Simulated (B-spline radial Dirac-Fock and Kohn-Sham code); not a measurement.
# Compton profile of Sg⁸⁶⁺

System: Sg⁸⁶⁺ in the configuration [Ar] 3d2 (predicted ground configuration).

The computed values come from an atomic code on a B-spline grid: the impulse approximation on Dirac-Fock orbitals of the configuration average with a finite nucleus. pz is in atomic units of momentum; subshell profiles are per electron, for a selection of subshells; open shells are spread over both j values by their weights.

| pz | J total | J 2s1/2 | J 2p3/2 | J 3p3/2 | J 3d5/2 |
| --- | --- | --- | --- | --- | --- |
| 0 | 0.4180 | 0.0211 | 0.0127 | 0.0292 | 0.0194 |
| 1 | 0.4171 | 0.0210 | 0.0127 | 0.0292 | 0.0194 |
| 1.2 | 0.4167 | 0.0210 | 0.0127 | 0.0292 | 0.0194 |
| 1.4 | 0.4162 | 0.0210 | 0.0127 | 0.0292 | 0.0194 |
| 1.6 | 0.4157 | 0.0210 | 0.0127 | 0.0292 | 0.0194 |
| 1.8 | 0.4150 | 0.0209 | 0.0127 | 0.0292 | 0.0194 |
| 2 | 0.4143 | 0.0209 | 0.0127 | 0.0292 | 0.0194 |
| 2.5 | 0.4122 | 0.0208 | 0.0127 | 0.0291 | 0.0194 |
| 3 | 0.4097 | 0.0207 | 0.0127 | 0.0291 | 0.0194 |
| 4 | 0.4031 | 0.0204 | 0.0127 | 0.0289 | 0.0194 |
| 5 | 0.3946 | 0.0201 | 0.0127 | 0.0286 | 0.0194 |
| 7 | 0.3721 | 0.0192 | 0.0127 | 0.0274 | 0.0194 |
| 10 | 0.3268 | 0.0175 | 0.0126 | 0.0235 | 0.0190 |
| 15 | 0.2404 | 0.0139 | 0.0121 | 0.0139 | 0.0170 |
| 20 | 0.1695 | 0.0102 | 0.0111 | 0.00607 | 0.0132 |
| 30 | 0.09472 | 0.00447 | 0.00813 | 0.00162 | 0.00545 |
| 40 | 0.05918 | 0.00167 | 0.00510 | 0.00150 | 0.00177 |
| 60 | 0.02463 | 0.000504 | 0.00162 | 0.000680 | 0.000180 |
| 100 | 0.006821 | 0.000407 | 0.000170 | 7.13e-05 | 4.42e-06 |

J(0) = 0.4180. The 3p3/2 subshell gives the largest part, 28 %.

Mean momentum ⟨p⟩ by subshell (a.u.): 1s1/2 152, 2s1/2 54.0, 2p1/2 68.9, 2p3/2 49.4, 3s1/2 27.3, 3p1/2 32.2, 3p3/2 26.5, 3d3/2 31.5, 3d5/2 30.0.
